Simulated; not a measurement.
**Nudged elastic band run: C2H8BFN2**

Input file:

```yaml
crystal:
  periodic: [false, false, false]
  atoms:
    - { symbol: C, position_ang: [-1.019375, 0.328682, -1.104188] }
    - { symbol: B, position_ang: [-0.226755, -0.518749, -0.016651] }
    - { symbol: "N", position_ang: [-0.347233, -1.928216, -0.035509] }
    - { symbol: C, position_ang: [0.915439, 0.182673, 0.814136] }
    - { symbol: "N", position_ang: [1.432644, 1.448592, 0.507364] }
    - { symbol: F, position_ang: [-0.484891, 0.172656, 1.477946] }
    - { symbol: H, position_ang: [-1.225424, 1.361209, -0.780094] }
    - { symbol: H, position_ang: [-1.987091, -0.132396, -1.354468] }
    - { symbol: H, position_ang: [-0.441625, 0.391175, -2.040431] }
    - { symbol: H, position_ang: [0.267072, -2.579971, 0.488776] }
    - { symbol: H, position_ang: [-1.112701, -2.416193, -0.537517] }
    - { symbol: H, position_ang: [1.572394, -0.374341, 1.517714] }
    - { symbol: H, position_ang: [1.757656, 2.053682, 1.298319] }
    - { symbol: H, position_ang: [0.886891, 1.981895, -0.206397] }
magnetization:
  spin_polarized: true
basis:
  gaussian: { orbitals: STO-3G }
hamiltonian:
  xc: lda
neb:
  order_check: false
  images: 5
  f_tol: 0.05
  max_iterations: 60
  final_atoms:
    - { symbol: C, position_ang: [-1.01971878, 0.328223, -1.10548117] }
    - { symbol: B, position_ang: [-0.22659678, -0.51825041, -0.01814325] }
    - { symbol: "N", position_ang: [-0.34679387, -1.9275214, -0.0351511] }
    - { symbol: C, position_ang: [0.91444377, 0.1826451, 0.81423437] }
    - { symbol: "N", position_ang: [1.43490946, 1.4482306, 0.50804139] }
    - { symbol: F, position_ang: [-0.48519779, 0.1750758, 1.47764236] }
    - { symbol: H, position_ang: [-0.4527513, 0.37228862, -2.04975361] }
    - { symbol: H, position_ang: [-1.99739921, -0.12150136, -1.33867826] }
    - { symbol: H, position_ang: [-1.20678246, 1.36742982, -0.790415] }
    - { symbol: H, position_ang: [0.27065749, -2.5786699, 0.48634516] }
    - { symbol: H, position_ang: [-1.11486459, -2.41619953, -0.53252247] }
    - { symbol: H, position_ang: [1.57189962, -0.37622813, 1.51596056] }
    - { symbol: H, position_ang: [1.75673668, 2.05221393, 1.30140089] }
    - { symbol: H, position_ang: [0.88845876, 1.98296186, -0.20447989] }
  initial_path:
    images:
      - { positions_ang: [[-1.019375, 0.328682, -1.104188], [-0.226755, -0.518749, -0.016651], [-0.347233, -1.928216, -0.035509], [0.915439, 0.182673, 0.814136], [1.432644, 1.448592, 0.507364], [-0.484891, 0.172656, 1.477946], [-1.225424, 1.361209, -0.780094], [-1.987091, -0.132396, -1.354468], [-0.441625, 0.391175, -2.040431], [0.267072, -2.579971, 0.488776], [-1.112701, -2.416193, -0.537517], [1.572394, -0.374341, 1.517714], [1.757656, 2.053682, 1.298319], [0.886891, 1.981895, -0.206397]] }
      - { positions_ang: [[-1.09790585, 0.28238441, -1.19302585], [-0.28015683, -0.51793666, -0.12012897], [-0.30294859, -1.95767464, -0.17654604], [0.74274417, 0.22481716, 0.82614589], [1.36418954, 1.39796133, 0.43287269], [-0.54018299, 0.42736021, 1.52294641], [-1.25741975, 1.34817068, -0.90554519], [-2.08724812, -0.14608017, -1.355614], [-0.41016701, 0.56801816, -1.52989249], [0.46066962, -2.44804052, 0.15870572], [-0.91104203, -2.42482504, -0.19954453], [1.35162205, -0.38032441, 1.51824938], [1.6909396, 1.9999083, 1.22524396], [1.2639072, 1.59695918, -0.17486698]] }
      - { positions_ang: [[-1.17643671, 0.23608682, -1.28186371], [-0.33355866, -0.51712433, -0.22360693], [-0.25866418, -1.98713329, -0.31758307], [0.57004934, 0.26696133, 0.83815578], [1.29573508, 1.34733067, 0.35838138], [-0.59547498, 0.68206442, 1.56794682], [-1.2894155, 1.33513236, -1.03099638], [-2.18740524, -0.15976434, -1.35676], [-0.37870903, 0.74486133, -1.01935398], [0.65426724, -2.31611004, -0.17136456], [-0.70938306, -2.43345707, 0.13842795], [1.13085009, -0.38630782, 1.51878476], [1.62422321, 1.94613461, 1.15216891], [1.64092341, 1.21202336, -0.14333696]] }
      - { positions_ang: [[-1.25496756, 0.18978924, -1.37070156], [-0.38696049, -0.51631199, -0.3270849], [-0.21437976, -2.01659193, -0.45862011], [0.39735451, 0.30910549, 0.85016567], [1.22728061, 1.2967, 0.28389008], [-0.65076697, 0.93676863, 1.61294723], [-1.32141126, 1.32209403, -1.15644758], [-2.28756236, -0.17344851, -1.357906], [-0.34725104, 0.92170449, -0.50881547], [0.84786486, -2.18417956, -0.50143484], [-0.50772409, -2.44208911, 0.47640042], [0.91007814, -0.39229123, 1.51932014], [1.55750681, 1.89236091, 1.07909387], [2.01793961, 0.82708754, -0.11180694]] }
      - { positions_ang: [[-1.1765513, 0.23593382, -1.28229476], [-0.33350592, -0.51695813, -0.22410435], [-0.2585178, -1.98690175, -0.31746377], [0.5697176, 0.26695203, 0.83818857], [1.29649023, 1.3472102, 0.35860718], [-0.59557725, 0.68287102, 1.56784561], [-1.03185794, 1.00549223, -1.45421625], [-2.19084131, -0.1561328, -1.35149675], [-0.63376152, 1.0702796, -0.60268198], [0.6554624, -2.31567634, -0.17217484], [-0.71010425, -2.43345925, 0.14009279], [1.1306853, -0.38693687, 1.51820028], [1.62391677, 1.94564525, 1.15319621], [1.64144599, 1.21237898, -0.14269793]] }
      - { positions_ang: [[-1.09813504, 0.28207841, -1.19388797], [-0.28005135, -0.51760427, -0.1211238], [-0.30265583, -1.95721157, -0.17630743], [0.74208069, 0.22479857, 0.82621147], [1.36569985, 1.3977204, 0.43332428], [-0.54038752, 0.42897341, 1.52274398], [-0.74230462, 0.68889043, -1.75198493], [-2.09412026, -0.13881708, -1.34508751], [-0.92027199, 1.21885471, -0.69654849], [0.46305995, -2.44717312, 0.15708516], [-0.91248442, -2.42482939, -0.19621484], [1.35129246, -0.3815825, 1.51708042], [1.69032672, 1.99892959, 1.22729855], [1.26495237, 1.59767042, -0.17358891]] }
      - { positions_ang: [[-1.01971878, 0.328223, -1.10548117], [-0.22659678, -0.51825041, -0.01814325], [-0.34679387, -1.9275214, -0.0351511], [0.91444377, 0.1826451, 0.81423437], [1.43490946, 1.4482306, 0.50804139], [-0.48519779, 0.1750758, 1.47764236], [-0.4527513, 0.37228862, -2.04975361], [-1.99739921, -0.12150136, -1.33867826], [-1.20678246, 1.36742982, -0.790415], [0.27065749, -2.5786699, 0.48634516], [-1.11486459, -2.41619953, -0.53252247], [1.57189962, -0.37622813, 1.51596056], [1.75673668, 2.05221393, 1.30140089], [0.88845876, 1.98296186, -0.20447989]] }
```

Run as:

```bash
$ dft run input.yaml --threads 1 --pin off --max-ram 2048MiB --backend cpu --events-out ev --progress --plain --runs-dir out
```

Output, in part (warnings, iteration lines):

```
NEB end point (image 0): max|allowed force component| = 9.255e-3 eV/Å (the criterion of neb.relax_end_points is 1.000e-2)
NEB end point (image 6): max|allowed force component| = 1.343e-2 eV/Å (the criterion of neb.relax_end_points is 1.000e-2)
NEB iter   1: max|band force component| = 7.128e1 eV/Å  barrier→ = 25.4275 eV  barrier← = 25.4275 eV  Δτ_max = 0.2000 Å  (181 SCF iters)
NEB iter   2: max|band force component| = 1.488e1 eV/Å  barrier→ = 7.4146 eV  barrier← = 7.4146 eV  Δτ_max = 0.2000 Å  (159 SCF iters)
NEB iter   3: max|band force component| = 9.054e0 eV/Å  barrier→ = 6.2114 eV  barrier← = 6.2114 eV  Δτ_max = 0.2000 Å  (141 SCF iters)
NEB iter   4: max|band force component| = 4.410e0 eV/Å  barrier→ = 5.6477 eV  barrier← = 5.6477 eV  Δτ_max = 0.2000 Å  (143 SCF iters)
NEB iter   5: max|band force component| = 2.281e0 eV/Å  barrier→ = 5.1381 eV  barrier← = 5.1381 eV  Δτ_max = 0.2000 Å  (130 SCF iters)
NEB iter   6: max|band force component| = 1.644e0 eV/Å  barrier→ = 4.5757 eV  barrier← = 4.5758 eV  Δτ_max = 0.2000 Å  (137 SCF iters)
NEB iter   7: max|band force component| = 1.384e0 eV/Å  barrier→ = 3.9799 eV  barrier← = 3.9799 eV  Δτ_max = 0.2000 Å  (145 SCF iters)
NEB iter   8: max|band force component| = 1.580e0 eV/Å  barrier→ = 3.9078 eV  barrier← = 3.9078 eV  Δτ_max = 0.1016 Å  (140 SCF iters)
NEB iter   9: max|band force component| = 1.148e0 eV/Å  barrier→ = 3.9293 eV  barrier← = 3.9293 eV  Δτ_max = 0.1045 Å  (132 SCF iters)
NEB iter  10: max|band force component| = 1.530e0 eV/Å  barrier→ = 3.7252 eV  barrier← = 3.7252 eV  Δτ_max = 0.0509 Å  (131 SCF iters)
NEB iter  11: max|band force component| = 1.185e0 eV/Å  barrier→ = 3.7325 eV  barrier← = 3.7325 eV  Δτ_max = 0.1028 Å  (135 SCF iters)
NEB iter  12: max|band force component| = 1.039e0 eV/Å  barrier→ = 3.6547 eV  barrier← = 3.6547 eV  Δτ_max = 0.2000 Å  (133 SCF iters)
NEB iter  13: max|band force component| = 8.016e-1 eV/Å  barrier→ = 3.0594 eV  barrier← = 3.0595 eV  Δτ_max = 0.1992 Å  (130 SCF iters)
NEB iter  14: max|band force component| = 1.905e0 eV/Å  barrier→ = 2.5695 eV  barrier← = 2.5695 eV  Δτ_max = 0.1004 Å  (139 SCF iters)
NEB iter  15: max|band force component| = 1.083e0 eV/Å  barrier→ = 2.6353 eV  barrier← = 2.6353 eV  Δτ_max = 0.1006 Å  (130 SCF iters)
NEB iter  16: max|band force component| = 9.179e-1 eV/Å  barrier→ = 2.4397 eV  barrier← = 2.4397 eV  Δτ_max = 0.2000 Å  (133 SCF iters)
NEB iter  17: max|band force component| = 8.432e-1 eV/Å  barrier→ = 2.0978 eV  barrier← = 2.0978 eV  Δτ_max = 0.2000 Å  (146 SCF iters)
NEB iter  18: max|band force component| = 1.297e0 eV/Å  barrier→ = 2.5188 eV  barrier← = 2.5189 eV  Δτ_max = 0.2000 Å  (146 SCF iters)
NEB iter  19: max|band force component| = 1.404e0 eV/Å  barrier→ = 2.8038 eV  barrier← = 2.8038 eV  Δτ_max = 0.2000 Å  (137 SCF iters)
NEB iter  20: max|band force component| = 1.108e0 eV/Å  barrier→ = 3.5775 eV  barrier← = 3.5776 eV  Δτ_max = 0.2000 Å  (139 SCF iters)
NEB iter  21: max|band force component| = 7.967e-1 eV/Å  barrier→ = 4.0301 eV  barrier← = 4.0301 eV  Δτ_max = 0.2000 Å  (134 SCF iters)
NEB iter  22: max|band force component| = 9.456e-1 eV/Å  barrier→ = 4.5456 eV  barrier← = 4.5456 eV  Δτ_max = 0.0999 Å  (135 SCF iters)
NEB iter  23: max|band force component| = 7.602e-1 eV/Å  barrier→ = 4.8978 eV  barrier← = 4.8978 eV  Δτ_max = 0.0997 Å  (129 SCF iters)
NEB iter  24: max|band force component| = 6.506e-1 eV/Å  barrier→ = 5.2045 eV  barrier← = 5.2046 eV  Δτ_max = 0.1003 Å  (131 SCF iters)
NEB iter  25: max|band force component| = 6.975e-1 eV/Å  barrier→ = 5.4614 eV  barrier← = 5.4614 eV  Δτ_max = 0.2000 Å  (133 SCF iters)
NEB iter  26: max|band force component| = 1.884e0 eV/Å  barrier→ = 5.2113 eV  barrier← = 5.2113 eV  Δτ_max = 0.1012 Å  (132 SCF iters)
NEB iter  27: max|band force component| = 1.967e0 eV/Å  barrier→ = 4.6293 eV  barrier← = 4.6294 eV  Δτ_max = 0.1003 Å  (130 SCF iters)
NEB iter  28: max|band force component| = 1.961e0 eV/Å  barrier→ = 3.9259 eV  barrier← = 3.9259 eV  Δτ_max = 0.1015 Å  (130 SCF iters)
NEB iter  29: max|band force component| = 1.590e0 eV/Å  barrier→ = 3.3125 eV  barrier← = 3.3125 eV  Δτ_max = 0.1003 Å  (129 SCF iters)
NEB iter  30: max|band force component| = 1.382e0 eV/Å  barrier→ = 2.9018 eV  barrier← = 2.9018 eV  Δτ_max = 0.1005 Å  (129 SCF iters)
NEB iter  31: max|band force component| = 1.254e0 eV/Å  barrier→ = 2.5316 eV  barrier← = 2.5316 eV  Δτ_max = 0.1006 Å  (130 SCF iters)
NEB iter  32: max|band force component| = 1.471e0 eV/Å  barrier→ = 2.1830 eV  barrier← = 2.1830 eV  Δτ_max = 0.0500 Å  (130 SCF iters)
NEB iter  33: max|band force component| = 1.061e0 eV/Å  barrier→ = 1.9697 eV  barrier← = 1.9697 eV  Δτ_max = 0.1003 Å  (127 SCF iters)
NEB iter  34: max|band force component| = 9.312e-1 eV/Å  barrier→ = 1.5573 eV  barrier← = 1.5573 eV  Δτ_max = 0.1005 Å  (130 SCF iters)
NEB iter  35: max|band force component| = 7.715e-1 eV/Å  barrier→ = 1.2295 eV  barrier← = 1.2295 eV  Δτ_max = 0.2000 Å  (129 SCF iters)
NEB iter  36: max|band force component| = 1.068e0 eV/Å  barrier→ = 0.7958 eV  barrier← = 0.7958 eV  Δτ_max = 0.1007 Å  (143 SCF iters)
NEB iter  37: max|band force component| = 6.602e-1 eV/Å  barrier→ = 0.6783 eV  barrier← = 0.6783 eV  Δτ_max = 0.1009 Å  (130 SCF iters)
NEB iter  38: max|band force component| = 6.152e-1 eV/Å  barrier→ = 0.6324 eV  barrier← = 0.6325 eV  Δτ_max = 0.0991 Å  (130 SCF iters)
NEB iter  39: max|band force component| = 5.793e-1 eV/Å  barrier→ = 0.6023 eV  barrier← = 0.6023 eV  Δτ_max = 0.1010 Å  (127 SCF iters)
NEB iter  40: max|band force component| = 1.002e0 eV/Å  barrier→ = 0.7901 eV  barrier← = 0.7901 eV  Δτ_max = 0.1009 Å  (129 SCF iters)
NEB iter  41: max|band force component| = 8.469e-1 eV/Å  barrier→ = 0.8828 eV  barrier← = 0.8828 eV  Δτ_max = 0.2000 Å  (128 SCF iters)
NEB iter  42: max|band force component| = 1.485e0 eV/Å  barrier→ = 1.2360 eV  barrier← = 1.2360 eV  Δτ_max = 0.2000 Å  (135 SCF iters)
NEB iter  43: max|band force component| = 1.999e0 eV/Å  barrier→ = 1.5925 eV  barrier← = 1.5925 eV  Δτ_max = 0.2000 Å  (130 SCF iters)
NEB iter  44: max|band force component| = 1.640e0 eV/Å  barrier→ = 1.3042 eV  barrier← = 1.3042 eV  Δτ_max = 0.1988 Å  (128 SCF iters)
NEB iter  45: max|band force component| = 2.186e0 eV/Å  barrier→ = 1.3766 eV  barrier← = 1.3766 eV  Δτ_max = 0.1980 Å  (130 SCF iters)
NEB iter  46: max|band force component| = 2.811e0 eV/Å  barrier→ = 1.8022 eV  barrier← = 1.8022 eV  Δτ_max = 0.2000 Å  (131 SCF iters)
NEB iter  47: max|band force component| = 3.318e0 eV/Å  barrier→ = 2.0960 eV  barrier← = 2.0960 eV  Δτ_max = 0.2000 Å  (134 SCF iters)
NEB iter  48: max|band force component| = 4.190e0 eV/Å  barrier→ = 2.8553 eV  barrier← = 2.8553 eV  Δτ_max = 0.1989 Å  (136 SCF iters)
NEB iter  49: max|band force component| = 3.850e0 eV/Å  barrier→ = 2.9091 eV  barrier← = 2.9091 eV  Δτ_max = 0.1824 Å  (134 SCF iters)
NEB iter  50: max|band force component| = 3.744e0 eV/Å  barrier→ = 2.4225 eV  barrier← = 2.4225 eV  Δτ_max = 0.1872 Å  (134 SCF iters)
NEB iter  51: max|band force component| = 4.007e0 eV/Å  barrier→ = 4.0148 eV  barrier← = 4.0149 eV  Δτ_max = 0.2000 Å  (134 SCF iters)
NEB iter  52: max|band force component| = 3.825e0 eV/Å  barrier→ = 4.7773 eV  barrier← = 4.7773 eV  Δτ_max = 0.1990 Å  (134 SCF iters)
NEB iter  53: max|band force component| = 5.030e0 eV/Å  barrier→ = 7.2477 eV  barrier← = 7.2477 eV  Δτ_max = 0.2000 Å  (135 SCF iters)
NEB iter  54: max|band force component| = 4.830e0 eV/Å  barrier→ = 8.2523 eV  barrier← = 8.2523 eV  Δτ_max = 0.2000 Å  (139 SCF iters)
NEB iter  55: max|band force component| = 4.531e0 eV/Å  barrier→ = 8.7496 eV  barrier← = 8.7496 eV  Δτ_max = 0.2000 Å  (145 SCF iters)
NEB iter  56: max|band force component| = 3.812e0 eV/Å  barrier→ = 8.6823 eV  barrier← = 8.6823 eV  Δτ_max = 0.1998 Å  (140 SCF iters)
NEB iter  57: max|band force component| = 3.270e0 eV/Å  barrier→ = 8.4862 eV  barrier← = 8.4862 eV  Δτ_max = 0.1946 Å  (133 SCF iters)
NEB iter  58: max|band force component| = 3.177e0 eV/Å  barrier→ = 7.7570 eV  barrier← = 7.7570 eV  Δτ_max = 0.1998 Å  (142 SCF iters)
NEB iter  59: max|band force component| = 3.345e0 eV/Å  barrier→ = 6.3133 eV  barrier← = 6.3133 eV  Δτ_max = 0.2000 Å  (143 SCF iters)
NEB iter  60: max|band force component| = 3.297e0 eV/Å  barrier→ = 4.8474 eV  barrier← = 4.8474 eV  Δτ_max = 0.1980 Å  (135 SCF iters)
Error: NEB band did not converge after 60 iterations: max|band force component| = 3.30e0 eV/Å (threshold 5.0e-2); raise `neb.max_iterations` in a new run, which can start from the last band evaluated (`neb.initial_path`, with `crystal.atoms` and `neb.final_atoms` set to its first and last images), …
```

The run ended unconverged. The band didn't meet its force threshold, so its energies are provisional: the largest band force was still 3.30 eV/Å, and over the last iterations the top moved between 4.85 and 7.76 eV. Neighbouring images lie up to 3.7 Å apart, so the band is torn or far too coarse. Inner images lie below an end point, which means an intermediate or an end that isn't the lowest structure nearby. Limits of this set-up: minimal basis.

Final band:

| image | path coordinate (Å) | energy (eV) |
| --- | --- | --- |
| 0 | 0.00 | 0.00 |
| 1 | 3.36 | 0.81 |
| 2 | 6.73 | 0.67 |
| 3 | 10.11 | -0.06 |
| 4 | 13.49 | 0.44 |
| 5 | 16.83 | 4.85 |
| 6 | 20.51 | 0.00 |

The run took 10 min on 1 thread of Arm Neoverse V2, on a shared host, peak memory 0.11 GiB.
